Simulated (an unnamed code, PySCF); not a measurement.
Energy difference R1 + R2 → 2 P1, each structure at its B3LYP-D3(BJ)/def2-SVP stationary point, reached from a drawn start (curvature not checked).
P1, C3H10OSi (SMILES C[Si](C)(C)O) (charge 0, multiplicity 1):
```xyz
15

C     -0.2465     1.2295    -1.2696
Si    -0.1880     0.0827     0.2235
C     -0.9583    -1.5752    -0.1807
C      1.5977    -0.1280     0.7844
O     -1.1255     0.7046     1.4762
H      0.3339     0.8129    -2.1100
H      0.1757     2.2219    -1.0376
H     -1.2831     1.3764    -1.6139
H     -0.9406    -2.2404     0.6975
H     -0.4157    -2.0764    -0.9991
H     -2.0084    -1.4544    -0.4917
H      2.2133    -0.5706    -0.0168
H      2.0558     0.8380     1.0564
H      1.6596    -0.7898     1.6636
H     -0.8697     1.5687     1.8177
```
R1, H2O (SMILES O) (charge 0, multiplicity 1):
```xyz
3

O      0.000     0.000     0.401
H      0.000     0.757    -0.200
H      0.000    -0.757    -0.200
```
R2, C6H18OSi2 (SMILES C[Si](C)(C)O[Si](C)(C)C) (charge 0, multiplicity 1):
```xyz
27

C     -2.19279     1.01470    -2.03137
Si    -1.49817     0.18047    -0.50153
C     -2.35036     0.82033     1.04857
C     -1.69040    -1.68959    -0.61779
O      0.12636     0.55966    -0.42134
Si     1.55952     0.09126     0.29697
C      2.76469     1.51836     0.12434
C      2.21086    -1.43816    -0.58342
C      1.24208    -0.29602     2.11269
H     -3.27205     0.81707    -2.13961
H     -1.68625     0.65138    -2.94016
H     -2.04958     2.10614    -1.97928
H     -3.43478     0.62218     1.02143
H     -1.94097     0.33872     1.95138
H     -2.20675     1.90825     1.15207
H     -2.75075    -1.97935    -0.70423
H     -1.28014    -2.18677     0.27681
H     -1.15815    -2.08582    -1.49788
H      2.37963     2.41975     0.62803
H      3.74352     1.27117     0.56747
H      2.92421     1.76772    -0.93718
H      3.17733    -1.76239    -0.16300
H      2.35821    -1.23736    -1.65715
H      1.50312    -2.27795    -0.49140
H      2.17288    -0.57998     2.63108
H      0.81772     0.57807     2.63303
H      0.53090    -1.13160     2.22148
```

P less R. No zero-point or thermal terms. One arrangement of each flexible species, with no search for the lowest.

Correlated levels freeze the cores. CBS: X⁻³ extrapolation of the correlation energy, Hartree–Fock from the larger set.

Programs: unnamed code; PySCF for M06-2X. All values are computed, each at the level named.

Problem. Give the reaction energy at the level wB97X-V/def2-TZVPP.

Solution. 5.5 kcal/mol

Problem. Predict the reaction energy from M06-2X/def2-TZVPP.

Solution. 5.4 kcal/mol

Problem. Estimate the reaction energy that MP2/CBS(cc-pV(T+d)Z, cc-pV(Q+d)Z) + ΔCCSD(T)/cc-pV(D+d)Z returns for this input.

Solution. 6.6 kcal/mol
